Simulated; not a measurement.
Reactions of CH₃GaO₂ (`O=[C](O)[GaH2]`).

Calculated with an electronic-structure code (gas phase, PBE0-D4/def2-TZVP geometries, no zero-point term in ΔE). CCSD(T)/CBS is the MP2 limit (def2-TZVPP, def2-QZVPP) plus CCSD(T) − MP2 in def2-TZVPP, frozen cores. This one scheme is used for every species. Functionals use def2-TZVPP. For Ga outer-core shells are correlated without core-valence functions, which leaves a few kJ/mol of doubt a bond. Scalar relativity is left out up to krypton. Each species was taken in one conformer, which may not be the lowest. Close contacts that the SMILES don't draw, and that count in the energies: Ga···O 2.21 Å in `OB[NH][GaH2]`; Ga···Cl 2.78 Å in `Cl[SiH2][CH2][GaH2]`.

```
                                                       reaction  ωB97M-V (kcal/mol)  r2SCAN-D4 (kcal/mol)  MP2/CBS(def2) (kcal/mol)  CCSD/CBS(def2) (kcal/mol)
             `O=[C](O)[GaH2]` + `NBO` → `OB[NH][GaH2]` + `O=CO`               -10.9                 -11.0                     -12.6                      -11.8
                      `O=[C](O)[GaH2]` + H₂ → `O=CO` + `[GaH3]`                -6.6                  -5.4                      -4.3                       -6.7
`O=[C](O)[GaH2]` + `C[SiH2]Cl` → `Cl[SiH2][CH2][GaH2]` + `O=CO`                -4.9                  -4.8                      -6.7                       -5.1
                  `O=[C](O)[GaH2]` + H₂O → `O=C(O)O` + `[GaH3]`                -3.5                  -4.2                       1.3                       -0.5
          `O=[C](O)[GaH2]` + `N=CO` → `O/C=[N]/[GaH2]` + `O=CO`               -10.4                 -11.6                     -12.6                      -11.2
            `O=[C](O)[GaH2]` + `CNC` → `C[N](C)[GaH2]` + `O=CO`               -14.6                 -15.9                     -17.9                      -16.1
     `O=[C](O)[GaH2]` + `C[SiH2]N` → `C[SiH](N)[GaH2]` + `O=CO`                -2.9                  -3.8                      -2.8                       -3.5
```

Give the CCSD(T)/CBS values in the same order. (Estimate.)

The calculation gave: -11.9, -5.3, -5.6, 0.5, -11.2, -16.6, -3.4 kcal/mol.

Largest T1 diagnostic: 0.017, for `O=[C](O)[GaH2]`.

Wall-clock times of runs on species here (2 to 12 atoms): PBE0-D4/def2-TZVPP single point (16 runs), 0.05 to 5.5 s each on 2 to 4 threads; wB97M-V/def2-TZVPP single point (16 runs), 0.15 to 16 s each on 2 to 4 threads; CCSD(T)/def2-QZVPP single point (6 runs), 0.15 s to 9.2 min each on 2 threads, plus one NVIDIA H100 GPU for one of the runs; PBE0-D4/def2-TZVP vibrational analysis (15 runs), 0.15 s to 2.8 min each on 2 to 4 threads. They ran on various AMD EPYC, Arm Neoverse and Intel Xeon processors (where recorded). Some hosts and some GPUs were shared, so the times are rough. The program was a development build.
